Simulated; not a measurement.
Nudged elastic band run: CH$_{6}$ClNO$_{2}$Si

input.yaml

```yaml
crystal:
  periodic: [false, false, false]
  atoms:
    - { symbol: "N", position_ang: [-1.097533, -0.316516, -1.097925] }
    - { symbol: C, position_ang: [-0.14015, -0.47792, -0.048631] }
    - { symbol: O, position_ang: [0.839082, -1.45677, -0.384388] }
    - { symbol: O, position_ang: [-0.777351, -0.945919, 1.126786] }
    - { symbol: Si, position_ang: [0.811753, 1.172027, 0.30955] }
    - { symbol: Cl, position_ang: [-0.462045, 2.521243, 1.285987] }
    - { symbol: H, position_ang: [-0.656447, 0.042814, -1.953551] }
    - { symbol: H, position_ang: [-1.502841, -1.239577, -1.319077] }
    - { symbol: H, position_ang: [1.234965, -1.760667, 0.457472] }
    - { symbol: H, position_ang: [-1.44435, -0.270478, 1.364895] }
    - { symbol: H, position_ang: [1.946464, 0.862099, 1.241451] }
    - { symbol: H, position_ang: [1.325554, 1.814563, -0.948568] }
basis:
  gaussian: { orbitals: def2-SVP }
hamiltonian:
  xc: pbe
neb:
  order_check: false
  images: 4
  f_tol: 0.05
  max_iterations: 60
  initial_path: idpp
  climbing: false
  final_atoms:
    - { symbol: "N", position_ang: [-0.73151616, -0.50251466, -1.33870108] }
    - { symbol: C, position_ang: [-0.22102168, -0.45454739, 0.00398359] }
    - { symbol: O, position_ang: [0.65862493, -1.52280466, 0.2581901] }
    - { symbol: O, position_ang: [-1.30245005, -0.57544903, 0.91764902] }
    - { symbol: Si, position_ang: [0.6840633, 1.24745351, 0.26094532] }
    - { symbol: Cl, position_ang: [1.79060851, 1.04646472, 2.03165406] }
    - { symbol: H, position_ang: [0.04101358, -0.49480826, -2.01774214] }
    - { symbol: H, position_ang: [-1.23065982, -1.39847812, -1.46129384] }
    - { symbol: H, position_ang: [1.01266353, -1.39942392, 1.16410913] }
    - { symbol: H, position_ang: [-1.98288873, 0.06332772, 0.62676706] }
    - { symbol: H, position_ang: [1.64579501, 1.55705214, -0.8526127] }
    - { symbol: H, position_ang: [-0.28713141, 2.37862696, 0.44105248] }
```

Launched with:

```bash
$ dft run input.yaml --threads 2 --pin off --max-ram 3072MiB --backend cpu --events-out ev --progress --plain --runs-dir out
```

Output, in part (warnings, iteration lines, the closing report on the highest movable image, with atoms numbered from 0):

```
NEB end point (image 0): max|allowed force component| = 2.930e-3 eV/Å (the criterion of neb.relax_end_points is 1.000e-2)
NEB end point (image 5): max|allowed force component| = 1.232e-2 eV/Å (the criterion of neb.relax_end_points is 1.000e-2)
NEB iter   1: max|band force component| = 1.247e0 eV/Å  barrier→ = 0.3182 eV  barrier← = 0.3057 eV  Δτ_max = 0.1914 Å  (178 SCF iters)
NEB iter   2: max|band force component| = 3.160e-1 eV/Å  barrier→ = 0.2091 eV  barrier← = 0.1966 eV  Δτ_max = 0.0733 Å  (115 SCF iters)
NEB iter   3: max|band force component| = 1.354e-1 eV/Å  barrier→ = 0.1873 eV  barrier← = 0.1747 eV  Δτ_max = 0.0298 Å  (120 SCF iters)
NEB iter   4: max|band force component| = 5.803e-2 eV/Å  barrier→ = 0.1849 eV  barrier← = 0.1724 eV  Δτ_max = 0.0830 Å  (122 SCF iters)
NEB iter   5: max|band force component| = 4.046e-2 eV/Å  barrier→ = 0.1827 eV  barrier← = 0.1701 eV  Δτ_max = 0.0000 Å  (243 SCF iters)
Total energy: -27091.90690359 eV, -995.6092151527 hartree
Atom 0 at    -0.503867    -0.554167    -1.418496 Å, force    -0.000421    -0.016163     0.011668 eV/Å
Atom 1 at    -0.224316    -0.449209    -0.014478 Å, force     0.010957     0.019919    -0.016112 eV/Å
Atom 2 at     0.512481    -1.570352     0.440548 Å, force     0.033309    -0.021103     0.000925 eV/Å
Atom 3 at    -1.437001    -0.466813     0.711374 Å, force    -0.003676     0.002266     0.010085 eV/Å
Atom 4 at     0.808027     1.196953     0.310656 Å, force    -0.029756    -0.035438    -0.015890 eV/Å
Atom 5 at     0.221437     1.957528     2.163104 Å, force     0.024033     0.002596     0.045912 eV/Å
Atom 6 at     0.355294    -0.495416    -1.980918 Å, force     0.007729    -0.004172     0.002477 eV/Å
Atom 7 at    -0.912337    -1.487373    -1.589513 Å, force     0.007274     0.001177    -0.012170 eV/Å
Atom 8 at     0.440231    -1.591773     1.415499 Å, force    -0.032600     0.023244     0.017489 eV/Å
Atom 9 at    -2.000533     0.244721     0.351656 Å, force    -0.006719     0.009995    -0.025113 eV/Å
Atom 10 at     2.281498     0.910832     0.373038 Å, force     0.010731    -0.002360    -0.023820 eV/Å
Atom 11 at     0.536187     2.249968    -0.728468 Å, force    -0.020860     0.020040     0.004548 eV/Å
Dipole moment:     0.015003    -0.088238    -0.281687 e Å
```

The forces met the threshold. No image climbed, so the highest image needn't sit at the top of the path.

Final band (atoms are numbered from 1 in the order of the input):

| image | path coordinate (Å) | energy (kJ/mol) | dihedral O4–C2–Si5–H12 (°) |
| --- | --- | --- | --- |
| 0 | 0.00 | 0.0 | -171 |
| 1 | 1.01 | 6.2 | -144 |
| 2 | 2.02 | 16.9 | -119 |
| 3 | 3.04 | 17.6 | -94 |
| 4 | 4.05 | 8.0 | -69 |
| 5 | 5.06 | 1.2 | -43 |

Run time: 70 s on 2 threads of Arm Neoverse V1 (shared host), peak memory 0.17 GiB.
